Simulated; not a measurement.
A set of 12 reactions (ligand exchange), with CCSD(T)/CBS values in kJ/mol:

```csv
reaction,ΔE
`CB(N)[SiH2]O` + `FBS` → `O[SiH2]SBF` + `CBN`,-92.9
`O[SiH2]CBr` + `FBS` → `O[SiH2]SBF` + `CBr`,-63.1
`CC[CH2][SbH2]` + `C=NCO` → `C=NC[O][SbH2]` + `CCC`,-26.3
`F[SiH2]Cl` + `C=CNC` → `C=CN(C)[SiH2]Cl` + H–F,61.5
`NC(F)(F)N[SiH3]` + `[OH][Al]([O][SiH3])[O][SiH3]` → `[SiH3][O][Al]([O][SiH3])[O][SiH3]` + `NC(N)(F)F`,-62.9
`[GeH3][SiH2][GeH2][SiH2][GeH2][GeH3]` + `CNBF` → `C[N]([GeH3])BF` + `[GeH3][SiH2][GeH2][SiH2][GeH3]`,39.6
`CB(O)OCF` + CH₃NH₂ → `CNB(C)O` + `OCF`,18.2
`[SiH3][O][Mg][SH]` + `O[CH2][ZnH]` → `[SiH3]O[CH2][ZnH]` + `[OH][Mg][SH]`,26.6
`F[CH2][InH2]` + `[SiH3]N[SiH3]` → `[SiH3][N]([SiH3])[InH2]` + `CF`,-91.7
`C[N]([SiH2]Cl)[GeH2][Cl]` + H–F → `F[SiH2]Cl` + `C[NH][GeH2][Cl]`,-66.0
`N[SiH](F)[Si](N)(Cl)Cl` + `N[SiH](N)F` → `N[Si@H](F)N[Si@H](N)F` + `N[SiH](Cl)Cl`,-88.9
`CBN([SiH3])[SiH3]` + `[GeH3][SeH]` → `[SiH3][Se][GeH3]` + `CBN[SiH3]`,-30.0
```

Isolated molecules relaxed with PBE0-D4/def2-TZVP; ΔE leaves out vibrations. CCSD(T)/CBS adds triple-zeta CCSD(T) − MP2 to the extrapolated MP2 energy (def2 sets, frozen cores). This one scheme is used for every species. DFT in def2-TZVPP. B3LYP here is the variant with VWN-RPA as its local correlation; programs differ in this. Elements past krypton have def2 core potentials. For Br, Ge, In, Mg, Sb, Se outer-core shells are correlated without core-valence functions, which leaves a few kJ/mol of doubt a bond. Scalar relativity is left out up to krypton. One conformer a species, not always the lowest.

(1) Give the mean, mean absolute and largest difference (level minus CCSD(T)/CBS, kJ/mol) for: PBE-D4, r2SCAN-D4, PBE0-D4, ωB97X-V, ωB97M-V, B2PLYP, r2SCAN, B3LYP, HF/def2-TZVPP, MP2/def2-TZVPP, CCSD/def2-TZVPP, HF/def2-QZVPP, HF/CBS(def2), CCSD/CBS(def2). (An estimate is asked.)

The largest T1 diagnostic in the set is 0.015, for `[SiH3][N]([SiH3])[InH2]` (customary mark 0.02).

CCSD(T)/CBS is a level of theory with its own doubt, and the functionals carry their triple-zeta basis error, so these figures describe this set and don't rank the functionals.

Results:

(1) The program gave:
```tsv
level	mean	mean absolute	largest
PBE-D4	4.2	7.8	22.9
r2SCAN-D4	0.6	4.8	12.0
PBE0-D4	3.0	5.4	15.0
ωB97X-V	1.2	4.8	14.8
ωB97M-V	1.0	4.1	15.7
B2PLYP	-0.1	5.0	15.1
r2SCAN	0.6	5.5	15.1
B3LYP	1.7	8.4	25.3
HF/def2-TZVPP	-2.4	13.2	34.1
MP2/def2-TZVPP	-1.6	3.7	-8.0
CCSD/def2-TZVPP	0.9	4.0	7.7
HF/def2-QZVPP	-2.9	14.1	35.5
HF/CBS(def2)	-3.0	14.3	35.7
CCSD/CBS(def2)	0.1	1.7	4.9
```

Wall-clock times of runs on species here (2 to 20 atoms): PBE-D4/def2-TZVPP single point (44 runs), 0.2 to 7.5 s each on 2 to 8 threads, plus one NVIDIA H100 GPU for 7 of the runs; wB97X-V/def2-TZVPP single point (44 runs), 0.4 to 22 s each on 2 to 8 threads, plus one NVIDIA H100 GPU for 7 of the runs; MP2/def2-QZVPP single point (36 runs), 3.8 to 61 s each on 2 to 8 threads, plus one NVIDIA H100 GPU for 8 of the runs; PBE0-D4/def2-TZVP vibrational analysis (33 runs), 1.2 s to 3.7 min each on 2 to 8 threads, plus one NVIDIA H100 GPU for 3 of the runs. They ran on various AMD EPYC, Arm Neoverse and Intel Xeon processors (where recorded). Some hosts and some GPUs were shared with other jobs. The program was a development build.
